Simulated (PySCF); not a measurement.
**Gd(CN)3 at several levels of theory**

Computed with PySCF 2.14.0 (density fitting, no spin-orbit coupling) at the geometry relaxed with PBE:

```xyz
7
Gd(CN)3 (singlet in the valence; each metal's 4f electrons, 7 of them, lie in its core potential, out of spins and levels)
Gd    0.0000    0.0000    0.0000
C     2.3705    0.0000    0.0000
N     3.5513    0.0000    0.0000
C    -1.1853    2.0529    0.0000
N    -1.7757    3.0755    0.0000
C    -1.1852   -2.0529    0.0000
N    -1.7757   -3.0755    0.0000
```

```csv
level,basis,state,HOMO (eV),gap (eV),charge on Gd1 (e),population of f-type functions on Gd1 (polarisation alone where 4f lies in the core),dipole about the centre of mass (D),largest force component (eV/Å)
PBE,"Gd lcecp-1-SVP with ECP53, C def2-SVP, N def2-SVP",singlet,-8.09,3.63,1.23,0.03,0.00,0.01
PBE0,the same,singlet,-9.78,6.03,1.44,0.04,0.00,1.64
CAM-B3LYP,the same,singlet,-11.21,8.24,1.40,0.04,0.00,2.32
M06-L,the same,singlet,-8.38,4.49,1.57,0.03,0.00,1.19
PBE,"Gd lcecp-1-TZVP with ECP53, C def2-TZVP, N def2-TZVP",singlet,-8.27,3.69,1.61,0.03,0.00,0.90
```

In the lcecp rows the 4f levels are missing from HOMO and gap, and the state counts the valence alone.

Charges are Mulliken's, which hang on the basis. The relaxation used the grid (50, 194), these runs (75, 302) or, all-electron (x2c bases, spin-free X2C Hamiltonian), (99, 590).

Problem. What does B3LYP with Gd lcecp-1-SVP with ECP53, C def2-SVP, N def2-SVP give here?

Solution. state singlet, HOMO (eV) -9.47, gap (eV) 5.39, charge on Gd1 (e) 1.34, population of f-type functions on Gd1 (polarisation alone where 4f lies in the core) 0.03, dipole about the centre of mass (D) 0.00, largest force component (eV/Å) 1.53. Time: 6.3 s on 2 threads of Arm Neoverse V1, with other jobs on the host, from an already converged density.

In the first row's basis the gap widens with exact exchange: 3.6 to 4.5 eV for PBE, M06-L (none); 5.4 to 6.0 eV for B3LYP, PBE0 (a fixed share); 8.2 eV for CAM-B3LYP (rising or full at long range).

A frequency check found unstable modes (1, the lowest at -35 cm⁻¹), so the relaxed geometry is a saddle point, or these are noise. An lcecp potential fixes the number of 4f electrons, so in runs with it no electron can move into or out of that shell.
